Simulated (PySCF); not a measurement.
PySCF input file for BOCl, SMILES O=BCl, PBE/def2-TZVPD. The structure is a stationary point at r2SCAN-D4/def2-TZVP.

```python
import numpy as np
from pyscf import gto, scf, dft, lo
from pyscf.data import radii
from pyscf.prop.polarizability import rks as pol

mol = gto.M(
    atom='''
    B     0.00000000    0.00000000   -0.62948651
    O     0.00000000    0.00000000   -1.83854889
    Cl    0.00000000    0.00000000    1.05034257
    ''',
    basis='def2-TZVPD',
    charge=0,
    spin=0,
    symmetry=True,
    symmetry_subgroup='C2v',
    max_memory=1600,
    verbose=4,
)
mf = dft.RKS(mol, xc='pbe').density_fit(auxbasis='def2-universal-jkfit')
mf.grids.level = 3
mf.conv_tol = 1e-10
mf.max_cycle = 100
mf.kernel()
mf.analyze()

# [left out here: the lines that compute and print the populations, bond orders and multipoles]
```

Program output:

```
PySCF version 2.14.0

[INPUT] verbose = 4
[INPUT] num. atoms = 3
[INPUT] num. electrons = 30
[INPUT] charge = 0
[INPUT] spin (= nelec alpha-beta = 2S) = 0
[INPUT] symmetry True subgroup C2v
[INPUT] Mole.unit = angstrom
[INPUT] Symbol           X                Y                Z      unit          X                Y                Z       unit  Magmom
[INPUT]  1 B      0.000000000000   0.000000000000  -0.629486510000 AA    0.000000000000   0.000000000000  -1.189557103008 Bohr   0.0
[INPUT]  2 O      0.000000000000   0.000000000000  -1.838548890000 AA    0.000000000000   0.000000000000  -3.474353868723 Bohr   0.0
[INPUT]  3 Cl     0.000000000000   0.000000000000   1.050342570000 AA    0.000000000000   0.000000000000   1.984859794272 Bohr   0.0

nuclear repulsion = 69.1956114427438
point group symmetry = Coov, use subgroup C2v
symmetry origin: [0.00000000e+00 0.00000000e+00 1.25981738e-09]
symmetry axis x: [1. 0. 0.]
symmetry axis y: [0. 1. 0.]
symmetry axis z: [0. 0. 1.]
num. orbitals of irrep A1 = 55
num. orbitals of irrep A2 = 12
num. orbitals of irrep B1 = 28
num. orbitals of irrep B2 = 28
number of shells = 43
number of NR pGTOs = 179
number of NR cGTOs = 123
basis = def2-TZVPD
ecp = {}


[settings echo left out]
init E= -560.377508514277
HOMO (B1) = -0.360205917371855  LUMO (A1) = -0.0638412197243383  gap/eV = 8.06449
cycle= 1 E= -559.932323175051  delta_E= 0.445  |g|= 0.946  |ddm|= 1.91
HOMO (A1) = -0.124268443449125  LUMO (A1) = -0.0399225470920533  gap/eV = 2.29517
cycle= 2 E= -557.373239166707  delta_E= 2.56  |g|= 3.25  |ddm|= 2.19
HOMO (B2) = -0.296903729634531  LUMO (A1) = -0.0354045881751617  gap/eV = 7.11575
cycle= 3 E= -560.09733114837  delta_E= -2.72  |g|= 0.175  |ddm|= 1.84
HOMO (B1) = -0.320276200610472  LUMO (A1) = -0.0581141945026289  gap/eV = 7.13379
cycle= 4 E= -560.103055405043  delta_E= -0.00572  |g|= 0.128  |ddm|= 0.295
HOMO (B2) = -0.309381709544668  LUMO (A1) = -0.0488915578422677  gap/eV = 7.08830
[...]
MO #6 (B2 #1), energy= -7.05298694351528 occ= 2
MO #7 (A1 #5), energy= -6.58098778869854 occ= 2
MO #8 (A1 #6), energy= -0.90993432423501 occ= 2
MO #9 (A1 #7), energy= -0.829278997911224 occ= 2
MO #10 (A1 #8), energy= -0.472672155071514 occ= 2
MO #11 (B1 #2), energy= -0.375593266173814 occ= 2
MO #12 (B2 #2), energy= -0.375593266173812 occ= 2
MO #13 (A1 #9), energy= -0.371943969648861 occ= 2
MO #14 (B1 #3), energy= -0.311114360200246 occ= 2
MO #15 (B2 #3), energy= -0.311114360200246 occ= 2
MO #16 (A1 #10), energy= -0.0483862033636626 occ= 0
MO #17 (B1 #4), energy= -0.028682208291352 occ= 0
MO #18 (B2 #4), energy= -0.0286822082913503 occ= 0
MO #19 (A1 #11), energy= 0.0208666964632748 occ= 0
MO #20 (A1 #12), energy= 0.0220252786040399 occ= 0
MO #21 (B1 #5), energy= 0.0307388902537564 occ= 0
MO #22 (B2 #5), energy= 0.0307388902537529 occ= 0
MO #23 (A1 #13), energy= 0.0674046694315696 occ= 0
MO #24 (A2 #1), energy= 0.0878352548608064 occ= 0
MO #25 (A1 #14), energy= 0.0878353123943605 occ= 0
MO #26 (B1 #6), energy= 0.0884410259506367 occ= 0
MO #27 (B2 #6), energy= 0.0884410259506403 occ= 0
MO #28 (A1 #15), energy= 0.115394919332 occ= 0
MO #29 (A1 #16), energy= 0.160534252181762 occ= 0
MO #30 (A2 #2), energy= 0.191044983244815 occ= 0
MO #31 (A1 #17), energy= 0.191045130033561 occ= 0
MO #32 (B1 #7), energy= 0.194333086674261 occ= 0
MO #33 (B2 #7), energy= 0.194333086674256 occ= 0
MO #34 (A1 #18), energy= 0.203059779691685 occ= 0
MO #35 (B1 #8), energy= 0.237022267014638 occ= 0
MO #36 (B2 #8), energy= 0.23702226701465 occ= 0
MO #37 (B1 #9), energy= 0.254630988284474 occ= 0
MO #38 (B2 #9), energy= 0.254630988284466 occ= 0
MO #39 (A1 #19), energy= 0.258598694561767 occ= 0
MO #40 (A1 #20), energy= 0.285016021081641 occ= 0
MO #41 (A1 #21), energy= 0.384966557076333 occ= 0
MO #42 (A1 #22), energy= 0.402175666084123 occ= 0
MO #43 (A2 #3), energy= 0.402175821703119 occ= 0
MO #44 (B1 #10), energy= 0.438681443132667 occ= 0
MO #45 (B2 #10), energy= 0.438681443132662 occ= 0
MO #46 (A1 #23), energy= 0.465356785471405 occ= 0
MO #47 (A1 #24), energy= 0.504993808188653 occ= 0
MO #48 (A1 #25), energy= 0.517721385082 occ= 0
MO #49 (A2 #4), energy= 0.517721405782944 occ= 0
MO #50 (B1 #11), energy= 0.519570251566183 occ= 0
MO #51 (B2 #11), energy= 0.519570251566199 occ= 0
MO #52 (A1 #26), energy= 0.57278340658938 occ= 0
MO #53 (A2 #5), energy= 0.572783496997809 occ= 0
MO #54 (B1 #12), energy= 0.614381443153718 occ= 0
MO #55 (B2 #12), energy= 0.61438144315373 occ= 0
MO #56 (A1 #27), energy= 0.631618915317631 occ= 0
MO #57 (A1 #28), energy= 0.726763675488591 occ= 0
MO #58 (B1 #13), energy= 0.751230466538258 occ= 0
MO #59 (B2 #13), energy= 0.751230466538269 occ= 0
MO #60 (A1 #29), energy= 0.831734769073122 occ= 0
MO #61 (B1 #14), energy= 0.921026914354064 occ= 0
MO #62 (B2 #14), energy= 0.921026914354071 occ= 0
MO #63 (A1 #30), energy= 0.952432699103589 occ= 0
MO #64 (A1 #31), energy= 1.04564731879729 occ= 0
MO #65 (B1 #15), energy= 1.08149620839873 occ= 0
MO #66 (B2 #15), energy= 1.08149620839887 occ= 0
MO #67 (A1 #32), energy= 1.13985513450118 occ= 0
MO #68 (A1 #33), energy= 1.30329679293851 occ= 0
MO #69 (A1 #34), energy= 1.48097497194897 occ= 0
MO #70 (A2 #6), energy= 1.48097508308378 occ= 0
MO #71 (A1 #35), energy= 1.49289477105379 occ= 0
MO #72 (B1 #16), energy= 1.61063341129736 occ= 0
MO #73 (B2 #16), energy= 1.61063341129735 occ= 0
MO #74 (B1 #17), energy= 1.68073865934612 occ= 0
MO #75 (B2 #17), energy= 1.68073865934616 occ= 0
MO #76 (A1 #36), energy= 1.73224838167003 occ= 0
MO #77 (A2 #7), energy= 1.7322487894925 occ= 0
MO #78 (A1 #37), energy= 1.80244058053376 occ= 0
MO #79 (A2 #8), energy= 1.80244587934234 occ= 0
MO #80 (A1 #38), energy= 1.84713431425079 occ= 0
MO #81 (B1 #18), energy= 1.84836868140643 occ= 0
MO #82 (B2 #18), energy= 1.84836868140643 occ= 0
MO #83 (A1 #39), energy= 1.90843336096419 occ= 0
MO #84 (A2 #9), energy= 1.90843345960143 occ= 0
MO #85 (B1 #19), energy= 1.96542420145276 occ= 0
MO #86 (B2 #19), energy= 1.96542420145276 occ= 0
MO #87 (B1 #20), energy= 1.99462119051726 occ= 0
MO #88 (B2 #20), energy= 1.99462119051729 occ= 0
MO #89 (A1 #40), energy= 2.15674361534499 occ= 0
MO #90 (B1 #21), energy= 2.30265195431126 occ= 0
MO #91 (B2 #21), energy= 2.30265195431127 occ= 0
MO #92 (A1 #41), energy= 2.36302949323889 occ= 0
MO #93 (A2 #10), energy= 2.36302977993083 occ= 0
MO #94 (A1 #42), energy= 2.41665838695516 occ= 0
MO #95 (A1 #43), energy= 2.45528738667544 occ= 0
MO #96 (B1 #22), energy= 2.48470371952579 occ= 0
MO #97 (B2 #22), energy= 2.48470371952582 occ= 0
MO #98 (A1 #44), energy= 2.80008132589107 occ= 0
MO #99 (B1 #23), energy= 2.92523240655494 occ= 0
MO #100 (B2 #23), energy= 2.92523240655495 occ= 0
MO #101 (B1 #24), energy= 3.26495897649802 occ= 0
MO #102 (B2 #24), energy= 3.26495897649802 occ= 0
MO #103 (A1 #45), energy= 3.37536257329084 occ= 0
MO #104 (A1 #46), energy= 3.54216166115664 occ= 0
MO #105 (A1 #47), energy= 4.28432573465169 occ= 0
MO #106 (B1 #25), energy= 5.03454400108268 occ= 0
MO #107 (B2 #25), energy= 5.03454400108268 occ= 0
MO #108 (A2 #11), energy= 5.31218539731031 occ= 0
MO #109 (A1 #48), energy= 5.31218552807337 occ= 0
MO #110 (B1 #26), energy= 5.75797250082444 occ= 0
MO #111 (B2 #26), energy= 5.75797250082445 occ= 0
MO #112 (A1 #49), energy= 6.10644786003827 occ= 0
MO #113 (A1 #50), energy= 6.32139172215842 occ= 0
MO #114 (A2 #12), energy= 6.32142943665956 occ= 0
MO #115 (B1 #27), energy= 6.68797240764453 occ= 0
MO #116 (B2 #27), energy= 6.68797240764454 occ= 0
MO #117 (A1 #51), energy= 7.02792254716505 occ= 0
MO #118 (B1 #28), energy= 10.6430853800965 occ= 0
MO #119 (B2 #28), energy= 10.6430853800965 occ= 0
MO #120 (A1 #52), energy= 11.3446839089766 occ= 0
MO #121 (A1 #53), energy= 14.7357335692627 occ= 0
MO #122 (A1 #54), energy= 25.4622515728376 occ= 0
MO #123 (A1 #55), energy= 43.6336282320672 occ= 0
 ** Mulliken pop on meta-lowdin orthogonal AOs  **
 ** Mulliken pop  **
pop of  0 B 1s            1.99952
pop of  0 B 2s            0.64027
pop of  0 B 3s            0.01046
pop of  0 B 4s            0.00026
pop of  0 B 5s            0.00096
pop of  0 B 6s            0.00006
pop of  0 B 2px           0.61454
pop of  0 B 2py           0.61454
pop of  0 B 2pz           0.74707
pop of  0 B 3px           0.00683
pop of  0 B 3py           0.00683
pop of  0 B 3pz           0.02157
pop of  0 B 4px           0.00016
pop of  0 B 4py           0.00016
pop of  0 B 4pz           0.00264
pop of  0 B 3dxy          0.00000
pop of  0 B 3dyz          0.00359
pop of  0 B 3dz^2         0.00234
pop of  0 B 3dxz          0.00359
pop of  0 B 3dx2-y2       0.00000
pop of  0 B 4dxy          0.00000
pop of  0 B 4dyz          0.00072
pop of  0 B 4dz^2         0.00027
pop of  0 B 4dxz          0.00072
pop of  0 B 4dx2-y2       0.00000
pop of  0 B 5dxy          0.00000
pop of  0 B 5dyz          0.00021
pop of  0 B 5dz^2         0.00035
pop of  0 B 5dxz          0.00021
pop of  0 B 5dx2-y2       0.00000
pop of  0 B 4f-3          0.00000
pop of  0 B 4f-2          0.00000
pop of  0 B 4f-1          0.00176
pop of  0 B 4f+0          0.00458
pop of  0 B 4f+1          0.00176
pop of  0 B 4f+2          0.00000
pop of  0 B 4f+3          0.00000
pop of  1 O 1s            1.99993
pop of  1 O 2s            1.63332
pop of  1 O 3s            0.00649
pop of  1 O 4s            0.00098
pop of  1 O 5s            0.00077
pop of  1 O 6s            0.00050
pop of  1 O 2px           1.50494
pop of  1 O 2py           1.50494
pop of  1 O 2pz           1.68661
pop of  1 O 3px           0.00231
pop of  1 O 3py           0.00231
pop of  1 O 3pz           0.00088
pop of  1 O 4px           0.00027
pop of  1 O 4py           0.00027
pop of  1 O 4pz           0.00116
pop of  1 O 5px           0.00019
pop of  1 O 5py           0.00019
pop of  1 O 5pz           0.00076
pop of  1 O 3dxy          0.00000
pop of  1 O 3dyz          0.00252
pop of  1 O 3dz^2         0.01090
pop of  1 O 3dxz          0.00252
pop of  1 O 3dx2-y2       0.00000
pop of  1 O 4dxy          0.00000
pop of  1 O 4dyz          0.00003
pop of  1 O 4dz^2         0.00206
pop of  1 O 4dxz          0.00003
pop of  1 O 4dx2-y2       0.00000
pop of  1 O 5dxy          0.00000
pop of  1 O 5dyz          0.00045
pop of  1 O 5dz^2         0.00011
pop of  1 O 5dxz          0.00045
pop of  1 O 5dx2-y2       0.00000
pop of  1 O 4f-3          0.00000
pop of  1 O 4f-2          0.00000
pop of  1 O 4f-1          0.00019
pop of  1 O 4f+0          0.00087
pop of  1 O 4f+1          0.00019
pop of  1 O 4f+2          0.00000
pop of  1 O 4f+3          0.00000
pop of  2 Cl 1s           1.99999
pop of  2 Cl 2s           1.99962
pop of  2 Cl 3s           1.77994
pop of  2 Cl 4s           0.00466
pop of  2 Cl 5s           0.00046
pop of  2 Cl 6s           0.00028
pop of  2 Cl 2px          1.99989
pop of  2 Cl 2py          1.99989
pop of  2 Cl 2pz          1.99986
pop of  2 Cl 3px          1.85331
pop of  2 Cl 3py          1.85331
pop of  2 Cl 3pz          1.41709
pop of  2 Cl 4px          0.00350
pop of  2 Cl 4py          0.00350
pop of  2 Cl 4pz          0.00495
pop of  2 Cl 5px          0.00017
pop of  2 Cl 5py          0.00017
pop of  2 Cl 5pz          0.00105
pop of  2 Cl 6px          0.00009
pop of  2 Cl 6py          0.00009
pop of  2 Cl 6pz          0.00053
pop of  2 Cl 7px          0.00001
pop of  2 Cl 7py          0.00001
pop of  2 Cl 7pz          0.00043
pop of  2 Cl 3dxy         0.00000
pop of  2 Cl 3dyz         0.00337
pop of  2 Cl 3dz^2        0.01350
pop of  2 Cl 3dxz         0.00337
pop of  2 Cl 3dx2-y2      0.00000
pop of  2 Cl 4dxy         0.00000
pop of  2 Cl 4dyz         0.00038
pop of  2 Cl 4dz^2        0.00052
pop of  2 Cl 4dxz         0.00038
pop of  2 Cl 4dx2-y2      0.00000
pop of  2 Cl 5dxy         0.00000
pop of  2 Cl 5dyz         0.00024
pop of  2 Cl 5dz^2        0.00054
pop of  2 Cl 5dxz         0.00024
pop of  2 Cl 5dx2-y2      0.00000
pop of  2 Cl 4f-3         0.00000
pop of  2 Cl 4f-2         0.00000
pop of  2 Cl 4f-1         0.00032
pop of  2 Cl 4f+0         0.00089
pop of  2 Cl 4f+1         0.00032
pop of  2 Cl 4f+2         0.00000
pop of  2 Cl 4f+3         0.00000
 [note: PySCF takes these on meta-Lowdin orbitals]
 ** Mulliken atomic charges  **
charge of    0B =      0.31401
charge of    1O =     -0.36715
charge of    2Cl =      0.05313
Dipole moment(X, Y, Z, Debye):  0.00000,  0.00000,  2.67079
Mulliken charges [ 0.5308 -0.349  -0.1818] spin [0. 0. 0.]
lowdin charges [-0.902   0.1019  0.8001] spin [0. 0. 0.]
meta_lowdin charges [ 0.314  -0.3671  0.0531] spin [0. 0. 0.]
IAO charges [ 0.3496 -0.3989  0.0493] spin [0. 0. 0.]
bond order B1-O2: Mayer 2.231, Wiberg (Lowdin) 3.101
bond order B1-Cl3: Mayer 1.128, Wiberg (Lowdin) 2.513
bond order O2-Cl3: Mayer 0.206, Wiberg (Lowdin) 0.442
dipole / D [0.     0.     2.6708] traceless quadrupole (Buckingham) / D A [[ 2.601   0.      0.    ]
 [ 0.      2.601   0.    ]
 [ 0.      0.     -5.2021]]
ESP charges [ 0.3557 -0.3956  0.0399]
Isotropic polarizability 30.355215093
Polarizability anisotropy 18.0109391573
```

Self-consistency was reached.
